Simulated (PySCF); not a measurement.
Members of one series of related molecules.

All values: wB97X-D/def2-SVPD (PySCF) at PBE0-D3(BJ)/def2-SVP geometries, gas phase, one conformer each. Core orbitals are frozen in the response; Δα² is half the sum of the squared differences of the principal polarisabilities. The calculation is non-relativistic, for germanium too.

Task: Rank by dipole moment, lowest first.
A. `[F:1][B:2]([F:3])[GeH2:4][GeH2:5][GeH3:6]` with F1–B2–Ge4–Ge5 110°, B2–Ge4–Ge5–Ge6 62°
B. `[F:1][CH2:2][GeH2:3][GeH2:4][GeH3:5]` with F1–C2–Ge3–Ge4 55°, C2–Ge3–Ge4–Ge5 -26°
C. `[F:1][GeH2:2][GeH2:3][GeH3:4]` with F1–Ge2–Ge3–Ge4 13°
D. `[O:1]=[CH:2][GeH2:3][GeH2:4][GeH3:5]` with O1–C2–Ge3–Ge4 1°, C2–Ge3–Ge4–Ge5 0°
E. `[SiH3:1][N:2]([SiH3:3])[GeH2:4][GeH2:5][GeH3:6]` with Si1–N2–Ge4–Ge5 77°, N2–Ge4–Ge5–Ge6 -61°

Result: E (0.72 D), A (1.02 D), B (1.53 D), D (1.90 D), C (2.09 D).

Task: Rank by polarisability anisotropy Δα, lowest first.
A. `[F:1][B:2]([F:3])[GeH2:4][GeH2:5][GeH3:6]` with F1–B2–Ge4–Ge5 110°, B2–Ge4–Ge5–Ge6 62°
B. `[F:1][C:2]([F:3])([F:4])[CH2:5][GeH2:6][GeH2:7][GeH3:8]` with C2–C5–Ge6–Ge7 51°, C5–Ge6–Ge7–Ge8 52°
C. `[SiH3:1][N:2]([SiH3:3])[GeH2:4][GeH2:5][GeH3:6]` with Si1–N2–Ge4–Ge5 77°, N2–Ge4–Ge5–Ge6 -61°
D. `[F:1][GeH2:2][GeH2:3][GeH3:4]` with F1–Ge2–Ge3–Ge4 13°
E. `[O:1]=[CH:2][GeH2:3][GeH2:4][GeH3:5]` with O1–C2–Ge3–Ge4 1°, C2–Ge3–Ge4–Ge5 0°

Result: B (4.49 Å³), D (4.88 Å³), A (5.31 Å³), C (6.03 Å³), E (6.35 Å³).

Task: Rank by HOMO–LUMO gap, lowest first.
A. `[GeH2]([GeH2][GeH3])[CH]=O`
B. `F[B]([GeH2][GeH2][GeH3])F`
C. `F[CH2][GeH2][GeH2][GeH3]`
D. `[F][GeH2][GeH2][GeH3]`
E. `[GeH2]([GeH2][GeH3])[N]([SiH3])[SiH3]`

Result: A (9.19 eV), E (9.95 eV), B (10.11 eV), D (10.41 eV), C (10.70 eV).

All values together:

```csv
SMILES,formula,μ (D),HOMO (eV),LUMO (eV),α (Å³),Δα (Å³),electrons,α per electron (Å³),ΔSCF removal energy (eV)
O=[CH][GeH2][GeH2][GeH3],CH8Ge3O,1.90,-8.96,0.23,17.28,6.35,118,0.146,9.19
CC#[C][GeH2][GeH2][GeH3],C3H10Ge3,1.14,-9.02,1.34,20.29,6.47,124,0.164,9.07
F[B](F)[GeH2][GeH2][GeH3],BF2Ge3H7,1.02,-9.59,0.53,17.23,5.31,126,0.137,9.69
FC(F)(F)[CH2][GeH2][GeH2][GeH3],C2H9F3Ge3,1.92,-9.59,1.23,18.69,4.49,144,0.130,9.67
[F][GeH2][GeH2][GeH3],FGe3H7,2.09,-9.63,0.77,14.85,4.88,112,0.133,9.79
F[CH2][GeH2][GeH2][GeH3],CH9FGe3,1.53,-9.43,1.28,16.98,5.15,120,0.141,9.53
[SiH3][N]([SiH3])[GeH2][GeH2][GeH3],Ge3H13NSi2,0.72,-8.88,1.08,23.71,6.03,144,0.165,8.76
```

Conformers: `[O:1]=[CH:2][GeH2:3][GeH2:4][GeH3:5]` with O1–C2–Ge3–Ge4 1°, C2–Ge3–Ge4–Ge5 0°; `[CH3:1][C:2]#[C:3][GeH2:4][GeH2:5][GeH3:6]` with C3–Ge4–Ge5–Ge6 -43°; `[F:1][B:2]([F:3])[GeH2:4][GeH2:5][GeH3:6]` with F1–B2–Ge4–Ge5 110°, B2–Ge4–Ge5–Ge6 62°; `[F:1][C:2]([F:3])([F:4])[CH2:5][GeH2:6][GeH2:7][GeH3:8]` with C2–C5–Ge6–Ge7 51°, C5–Ge6–Ge7–Ge8 52°; `[F:1][GeH2:2][GeH2:3][GeH3:4]` with F1–Ge2–Ge3–Ge4 13°; `[F:1][CH2:2][GeH2:3][GeH2:4][GeH3:5]` with F1–C2–Ge3–Ge4 55°, C2–Ge3–Ge4–Ge5 -26°; `[SiH3:1][N:2]([SiH3:3])[GeH2:4][GeH2:5][GeH3:6]` with Si1–N2–Ge4–Ge5 77°, N2–Ge4–Ge5–Ge6 -61°.

Task: By how much does the ΔSCF value exceed −ε(HOMO) over the species that have both?

Result: By -0.11 to 0.23 eV, 0.09 eV on average, over 7 species.

Time and hardware: 7 timed runs behind this (TDDFT wB97X-D/def2-SVPD; inputs of 11 to 19 atoms) took 2.1 to 7.7 min of wall time each (median 3.5 min), on one thread of Arm Neoverse V1 or Arm Neoverse V2 (where recorded). Some hosts were shared with other jobs.
